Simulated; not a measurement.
Basis-set extrapolation for CH3F2OSi, SMILES `[CH2][Si](O)(F)F` radical (PBE0-D4/def2-TZVP geometry, frozen core). Multiplicity 2, UHF reference.

```json
{"": "HF", "def2-TZVPP": "-602.620681", "def2-QZVPP": "-602.645603"}
{"": "MP2 correlation", "def2-TZVPP": "-0.987935", "def2-QZVPP": "-1.076368"}
{"": "CCSD(T) correlation", "def2-TZVPP": "-1.040833", "def2-QZVPP": "not run"}
```

Energies in hartree. Use E(X) = E(∞) + A·exp(−7.88·√X) for Hartree–Fock and E(X) = E(∞) + B·X^(−2.97) for correlation, with X = 3 and 4, and add CCSD(T) minus MP2 of the smaller set to the MP2 limit.

Question: What is the CCSD(T) energy at the basis-set limit?

Answer: HF limit: -602.645603 + (-0.024922) × 0.13774 = -602.64904. MP2 limit: -1.076368 + (-0.088433) × 0.74074 = -1.14187. Higher-order term: -1.040833 − (-0.987935) = -0.05290. Total: -603.84381 hartree, 4.96 eV below CCSD(T)/def2-TZVPP.

Wall times of runs on this molecule (8 atoms): PBE0-D4/def2-TZVPP single point, 3.2 s; CCSD(T)/def2-TZVPP single point, 5 min. They ran on 4 threads of Arm Neoverse V2. The hosts were shared with other jobs. The program was a development build.
